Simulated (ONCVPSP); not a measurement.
# Logarithmic derivatives: Nd, ONCV

neodymium (Nd), optimised norm-conserving Vanderbilt (ONCV), made with ONCVPSP 4.0.1 (PBE, scalar-relativistic). Core [Kr] 4d10, reference 4f4 5s2 5p6 6s1.5 (charge +0.5). Waves: 5s+6s: rc 2.75 bohr, ncon 3, nbas 8, qcut 5.4 1/bohr, 2 projectors; 5p: rc 1.75 bohr, ncon 4, nbas 8, qcut 4.5 1/bohr, 2 projectors, debl 3.5 Ha; d scattering state at 0.31 Ha: rc 2.65 bohr, ncon 3, nbas 7, qcut 3.4 1/bohr, 2 projectors, debl 3.3 Ha; 4f: rc 1.75 bohr, ncon 3, nbas 8, qcut 10.3 1/bohr, 2 projectors, debl 1.5 Ha. Local part: polynomial inside 1.70 bohr (lpopt 2, dvloc0 0 Ha). Core correction: polynomial model core, fcfact 0.7.

In the d channel the program set the typed energies aside and used 0.050, 3.350 Ha.

The phase is arctan(r·R′/R) of the radial function R(r), unwrapped; energies in Ha, scanned from -3 to 5 Ha. A pole is an energy at which the radial function vanishes at the test radius. The pseudo phase is shifted by a multiple of π to meet the all-electron one at the reference energy, and phase errors are pseudo minus all-electron; the curves can meet again beyond the range given. Levels narrower than the energy grid can be missing from the lists of poles.

| channel | radius (bohr) | reference energy (Ha) | poles, all-electron | poles, pseudo | unbroken range about the reference energy with phases within 0.05 rad | phase error 1 Ha above the reference energy (rad) |
| --- | --- | --- | --- | --- | --- | --- |
| s | 2.80 | -0.21 | -1.52, 1.70 | -1.52, 1.66, 4.05 | below 2.5 | -0.002 |
| p | 1.78 | -0.92 | 1.01 | 1.01 | below 4.6 | -0.000 |
| d | 2.68 | 0.05 | 0.48, 4.06 | 0.49, 4.04 | below 1.7 | +0.005 |
| f | 1.78 | -0.17 | 0.13 | 0.13 | the whole range | +0.000 |

Note: no bound ghost flagged; GHOST(+) flagged for d at 134.5 eV.

Phases in the d channel:

| E (Ha) | all-electron | pseudo |
| --- | --- | --- |
| -2.98 | 1.380 | 1.379 |
| -2.54 | 1.358 | 1.357 |
| -2.10 | 1.327 | 1.326 |
| -1.66 | 1.278 | 1.278 |
| -1.22 | 1.186 | 1.187 |
| -0.78 | 0.940 | 0.942 |
| -0.34 | -0.340 | -0.336 |
| 0.10 | -1.359 | -1.359 |
| 0.54 | -1.591 | -1.590 |
| 0.98 | -1.746 | -1.742 |
| 1.42 | -2.014 | -1.998 |
| 1.86 | -3.281 | -3.212 |
| 2.30 | -4.320 | -4.313 |
| 2.74 | -4.530 | -4.529 |
| 3.18 | -4.617 | -4.618 |
| 3.62 | -4.671 | -4.671 |
| 4.06 | -4.712 | -4.714 |
| 4.50 | -4.751 | -4.768 |
| 4.94 | -4.795 | -7.735 |

Timing: the ONCVPSP run behind this needed 7.3 s of wall time on one thread (processor not recorded).
